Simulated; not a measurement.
Results of a calculation; reference values are marked as such.
Th34+, 56 electrons, occupied as [Kr] 4d10 4f10. Level of theory: Dirac Kohn-Sham, PBEsol, spin-unpolarised, spherical densities, finite nucleus; open shells fill j = l - 1/2 first; Fermi nuclear charge, rms radius 5.7848 fm (a radial shooting solver on a logarithmic mesh with Libxc functionals).

Radial electron density D(r) = 4 pi r^2 rho(r):

| r (bohr) | D(r) (e/bohr) |
|---|---|
| 0.001151 | 24.50 |
| 0.001298 | 28.63 |
| 0.001463 | 33.33 |
| 0.00165 | 38.65 |
| 0.001875 | 45.04 |
| 0.002114 | 51.73 |
| 0.002384 | 59.07 |
| 0.002688 | 67.04 |
| 0.00303 | 75.55 |
| 0.003417 | 84.48 |
| 0.003883 | 94.25 |
| 0.004378 | 103.4 |
| 0.004936 | 112.2 |
| 0.005566 | 120.2 |
| 0.006275 | 127.2 |
| 0.007075 | 132.6 |
| 0.007978 | 136.2 |
| 0.009067 | 137.7 |
| 0.01022 | 136.9 |
| 0.01153 | 134.3 |
| 0.013 | 130.3 |
| 0.01465 | 125.9 |
| 0.01652 | 122.3 |
| 0.01878 | 120.7 |
| 0.02117 | 122.6 |
| 0.02387 | 128.3 |
| 0.02691 | 137.5 |
| 0.03035 | 149.0 |
| 0.03421 | 160.5 |
| 0.03889 | 169.6 |
| 0.04384 | 172.6 |
| 0.04943 | 169.0 |
| 0.05574 | 160.0 |
| 0.06284 | 149.0 |
| 0.07085 | 140.5 |
| 0.08053 | 138.8 |
| 0.0908 | 145.2 |
| 0.1024 | 155.8 |
| 0.1154 | 163.8 |
| 0.1301 | 162.6 |
| 0.1467 | 149.4 |
| 0.1654 | 128.0 |
| 0.188 | 105.8 |
| 0.212 | 94.48 |
| 0.239 | 94.85 |
| 0.2695 | 101.7 |
| 0.3039 | 105.9 |
| 0.3426 | 99.98 |
| 0.3894 | 81.63 |
| 0.4391 | 58.20 |
| 0.495 | 35.62 |
| 0.5582 | 18.54 |
| 0.6293 | 8.122 |
| 0.7096 | 2.957 |
| 0.8064 | 0.8064 |
| 0.9093 | 0.1894 |
| 1.025 | 0.03469 |
| 1.156 | 0.004814 |

D(r) has 4 maxima, at r = 0.00921, 0.0435, 0.121, 0.304 bohr, and minima at 0.0188, 0.0774, 0.224 bohr, inside which lie 2.07, 10.98, 30.46 electrons.

Cost: the calculation behind this took 0.08 s (wall time) on one thread (processor not recorded).
